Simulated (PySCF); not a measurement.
O₂Se, triplet, geometry from GFN2-xTB (a higher spin typed on purpose: for a closed-shell molecule this is an excited state).

PySCF was given this input:
```python
from pyscf import gto, scf, dft, solvent

mol = gto.M(
    atom='''
O    -1.324807   -0.678302    0.052920
Se   -0.017778    0.278053   -0.026471
O     1.400365   -0.503424    0.059583
''',
    basis='cc-pvdz',
    charge=0,
    spin=2,
    verbose=4,
)

mf = dft.UKS(mol)
mf.xc = 'b3lyp'
mf = mf.PCM()
mf.with_solvent.method = 'IEF-PCM'
mf.with_solvent.eps = 35.688
mf.kernel()
```

Q: Estimate the HOMO energy that PySCF with B3LYP/cc-pVDZ, IEF-PCM(acetonitrile) returns for this input.

A: -5.96 eV

Q: Estimate the nuclear repulsion energy that B3LYP/cc-pVDZ, IEF-PCM(acetonitrile) returns for this input.

A: 189.9374 Eh

Q: Estimate the dipole moment that B3LYP/cc-pVDZ, IEF-PCM(acetonitrile) returns for this input.

A: 2.47 D

Q: Give the <S^2> at the level B3LYP/cc-pVDZ, IEF-PCM(acetonitrile).

A: 2.016

These values belong to the state on which the SCF converged, which isn't shown to be the lowest.
